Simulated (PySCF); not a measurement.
**¹⁷O chemical shifts**

- geometry: GFN2-xTB
- NMR shieldings at PBE0/pcSseg-1/GIAO
- code: PySCF 2.14
- non-relativistic, no solvent, one conformer, fast rotation and ring inversion assumed for equivalent nuclei

Shieldings were converted by a linear fit to measured shifts: ¹⁷O: δ = 266.70 − 0.911σ (rms 10.7 ppm, 155 shifts, 12.2 ppm with the 3 outliers that the fit left out vs liquid water, solution or neat liquid). A few per cent of atoms miss by over 2 rms, more outside the fitted compound classes.

**Question.** Give the ¹⁷O shifts of `[SiH3]OC[SiH]1[SiH2][SiH2][SiH2]1`, `O=C([SiH3])[SiH2][SiH2][SiH2][SiH3]`, `C=COC(=O)/C=C\OC(F)F`, `C[SiH]1[SiH2][SiH2]O[SiH2][SiH2]1`, `[SiH3]O[Si@@H]1[SiH2]C[SiH2][SiH2]1`, `C[Si@H]1[SiH2]O[SiH2][SiH2][SiH2]1`.

**Answer.** 
```json
{"compound": "[SiH3]OC[SiH]1[SiH2][SiH2][SiH2]1", "environment": "oxygen bonded to C, Si", "δ (ppm)": "-35.0"}
{"compound": "O=C([SiH3])[SiH2][SiH2][SiH2][SiH3]", "environment": "carbonyl oxygen", "δ (ppm)": "964.1"}
{"compound": "[CH2:1]=[CH:2][O:3][C:4](=[O:5])/[CH:6]=[CH:7]\\[O:8][CH:9]([F:10])[F:11]", "environment": "O5: ester carbonyl oxygen", "δ (ppm)": "368.7"}
{"compound": "[CH2:1]=[CH:2][O:3][C:4](=[O:5])/[CH:6]=[CH:7]\\[O:8][CH:9]([F:10])[F:11]", "environment": "O3: ester alkoxy oxygen", "δ (ppm)": "184.5"}
{"compound": "[CH2:1]=[CH:2][O:3][C:4](=[O:5])/[CH:6]=[CH:7]\\[O:8][CH:9]([F:10])[F:11]", "environment": "O8: ether oxygen", "δ (ppm)": "147.7"}
{"compound": "C[SiH]1[SiH2][SiH2]O[SiH2][SiH2]1", "environment": "oxygen bonded to 2 Si, in a 6-membered ring", "δ (ppm)": "-41.5"}
{"compound": "[SiH3]O[Si@@H]1[SiH2]C[SiH2][SiH2]1", "environment": "oxygen bonded to 2 Si", "δ (ppm)": "-50.8"}
{"compound": "C[Si@H]1[SiH2]O[SiH2][SiH2][SiH2]1", "environment": "oxygen bonded to 2 Si, in a 6-membered ring", "δ (ppm)": "-45.9"}
```

Timing: 6 timed runs behind this (PBE0/pcSseg-1 NMR shielding; inputs of 17 to 19 atoms) took 41 to 67 s of wall time each (median 46 s), on one thread of Arm Neoverse V1 (where recorded). Some hosts were shared with other jobs.
